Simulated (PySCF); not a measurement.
# TiF4(en) ([F][Ti]1([F])([F])([F])<-[NH2]CC[NH2]->1, C2H8F4N2Ti)

Geometry:
| atom | x (Å) | y (Å) | z (Å) |
| --- | --- | --- | --- |
| Ti1 | -1.194 | -1.193 | 0.004 |
| F2 | -0.935 | -0.872 | 1.703 |
| F3 | -0.879 | -0.939 | -1.697 |
| N4 | 1.036 | -0.933 | 0.020 |
| C5 | 1.389 | 0.429 | -0.361 |
| C6 | 0.432 | 1.390 | 0.353 |
| N7 | -0.932 | 1.037 | -0.020 |
| H8 | 1.350 | -1.152 | 0.965 |
| H9 | 1.412 | -1.621 | -0.628 |
| H10 | 2.430 | 0.682 | -0.110 |
| H11 | 1.249 | 0.526 | -1.442 |
| H12 | 0.534 | 1.255 | 1.435 |
| H13 | 0.686 | 2.430 | 0.096 |
| H14 | -1.156 | 1.350 | -0.964 |
| H15 | -1.617 | 1.414 | 0.631 |
| F16 | -2.906 | -0.898 | -0.034 |
| F17 | -0.901 | -2.905 | 0.047 |

Method used: GIAO PBE0/def2-SVP (def2-TZVP on Ti) magnetisability, rotational g tensor and spin-rotation constants, non-relativistic, gas phase in PySCF 2.14.0. Geometry: GFN2-xTB.

(1) Give the nuclear spin-rotation constants along the inertial axes (H = +C I·J) beside the isotropic shieldings.

Answers

(1) Rotational constants 1.7997, 1.1342, 1.0338 GHz. A star marks the isotopologue with that one atom substituted, in its own axes.
| atom | isotope | Caa (kHz) | Cbb (kHz) | Ccc (kHz) | mean (kHz) | σ (ppm) |
| --- | --- | --- | --- | --- | --- | --- |
| F2 | 19F | 5.749 | 3.605 | 1.167 | 3.507 | 35.3 |
| F3 | 19F | 5.750 | 3.607 | 1.167 | 3.508 | 35.2 |
| N4 | 14N | 0.095 | 0.056 | 0.041 | 0.064 | 217.6 |
| N7 | 14N | 0.095 | 0.056 | 0.041 | 0.064 | 217.6 |
| H8 | 1H | -0.212 | -0.124 | 0.004 | -0.110 | 29.9 |
| H9 | 1H | -0.204 | 0.003 | -0.109 | -0.103 | 29.5 |
| H10 | 1H | -0.012 | -0.087 | -0.102 | -0.067 | 28.9 |
| H11 | 1H | -0.188 | -0.127 | 0.038 | -0.092 | 28.7 |
| H12 | 1H | -0.188 | -0.127 | 0.038 | -0.092 | 28.7 |
| H13 | 1H | -0.012 | -0.087 | -0.102 | -0.067 | 28.9 |
| H14 | 1H | -0.212 | -0.123 | 0.004 | -0.110 | 29.9 |
| H15 | 1H | -0.204 | 0.002 | -0.109 | -0.103 | 29.5 |
| F16 | 19F | 4.762 | 2.145 | 4.224 | 3.710 | -30.0 |
| F17 | 19F | 4.762 | 2.145 | 4.223 | 3.710 | -30.0 |
| C5 | 13C* | 0.278 | 0.174 | 0.183 | 0.212 | 153.2 |

For the geometry as given, no vibrational averaging.

Run time: the PySCF run behind this (17 atoms in its input) took 46 s of wall time on one thread of Arm Neoverse V1, with a peak memory of 1.2 GiB. The host was shared with other jobs, which can slow a run.
